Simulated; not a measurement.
Cu2(guanMe)2 (C10H24Cu2N6) was relaxed with r2SCAN-D4 (def2-SVP) in these states: charge -1 doublet, neutral singlet. The geometries follow in no particular order.

Single mean-field runs in def2-SVP are fitted with def2-universal-jkfit.

A:

Cartesian coordinates in Å:
```
Cu -0.4636 0.6705 -1.1252
N 1.4598 0.8419 -1.3429
C 1.9876 2.0674 -1.8990
C 2.2912 -0.1275 -0.9761
N 3.5373 -0.2951 -1.6213
C 4.7515 -0.4183 -0.8649
C 3.6668 -0.1065 -3.0397
N 1.9402 -1.0084 -0.0209
C 2.5585 -2.3106 0.0251
Cu 0.3680 -0.5325 0.8939
N -1.1951 -0.0689 1.8302
C -1.2303 0.3930 3.1961
C -2.2677 0.0951 1.0336
N -3.5316 0.2864 1.6364
C -4.0278 -0.6316 2.6227
C -4.4595 1.2528 1.1173
N -2.1317 0.1307 -0.2874
C -3.2365 -0.2614 -1.1327
H 1.8835 2.1257 -3.0016
H 3.0572 2.2244 -1.6458
H 1.4049 2.9182 -1.4947
H 5.2996 -1.3623 -1.0736
H 4.5142 -0.3918 0.2084
H 5.4477 0.4225 -1.0814
H 4.2270 -0.9492 -3.4945
H 2.6622 -0.0744 -3.4897
H 4.1990 0.8323 -3.3124
H 1.8120 -3.0686 0.3197
H 3.3872 -2.3879 0.7663
H 2.9803 -2.6121 -0.9542
H -1.4491 -0.4111 3.9360
H -1.9897 1.1844 3.3544
H -0.2463 0.8077 3.4761
H -4.9566 -1.1351 2.2729
H -4.2631 -0.1421 3.5922
H -3.2720 -1.4087 2.8073
H -3.9317 1.9122 0.4106
H -5.3223 0.7936 0.5846
H -4.8705 1.8766 1.9375
H -3.7714 0.6015 -1.5788
H -2.8381 -0.8443 -1.9862
H -3.9808 -0.8883 -0.5981
```

B:

```xyz
42

Cu    1.155    0.007    0.301
N     1.025   -1.847    0.557
C     1.786   -2.504    1.604
C     0.028   -2.507   -0.053
N     0.046   -3.900   -0.086
C    -1.138   -4.681    0.183
C     1.251   -4.636   -0.389
N    -0.984   -1.844   -0.633
C    -1.729   -2.469   -1.710
Cu   -1.157   -0.007   -0.295
N    -1.188    1.831    0.078
C    -2.368    2.448    0.657
C    -0.029    2.507    0.056
N    -0.046    3.900    0.084
C    -0.963    4.664   -0.729
C     0.852    4.653    0.927
N     1.144    1.859    0.007
C     2.310    2.525   -0.546
H     2.773   -2.871    1.260
H     1.246   -3.365    2.037
H     1.983   -1.787    2.418
H    -1.511   -5.223   -0.708
H    -1.937   -4.022    0.547
H    -0.928   -5.431    0.969
H     1.060   -5.356   -1.207
H     2.032   -3.940   -0.723
H     1.640   -5.207    0.477
H    -1.944   -1.719   -2.490
H    -2.706   -2.876   -1.385
H    -1.168   -3.294   -2.184
H    -3.071    2.842   -0.102
H    -2.115    3.281    1.338
H    -2.925    1.696    1.241
H    -0.409    5.418   -1.319
H    -1.728    5.199   -0.133
H    -1.478    3.994   -1.430
H     1.384    3.969    1.600
H     1.602    5.232    0.353
H     0.281    5.369    1.548
H     3.003    2.904    0.229
H     2.883    1.810   -1.159
H     2.037    3.379   -1.193
```

Judge from the bond lengths which geometry belongs to which state (an estimate).

A is the charge -1 doublet (Cu1–Cu10 2.493 Å, Cu1–N2 1.943 Å, Cu1–N17 1.943 Å); B is the neutral singlet (Cu1–Cu10 2.388 Å, Cu1–N2 1.876 Å, Cu1–N17 1.876 Å).

At r2SCAN-D4/def2-SVP the highest occupied level of the relaxed charge -1 doublet lies above zero (up to 2.73 eV). By energy differences it is unbound by 1.23 eV (each at its own geometry, against the charge 0 singlet, at PBE0-D4/def2-TZVP) and held by the finite basis.

Of two timed runs behind this (r2SCAN-D4/def2-SVP relaxation; inputs of 42 atoms), the shorter needed 56 s of wall time and the longer 75 s, on one NVIDIA H100 GPU, with 2 threads of AMD EPYC 7R13. Launch command: `dft run in.yaml --threads 2 --pin off --events-out ev --progress --plain --max-ram 31744MiB --backend cuda --devices 0, --max-vram 18GiB`. The hosts and some GPUs were shared with other jobs. The program was a development build.
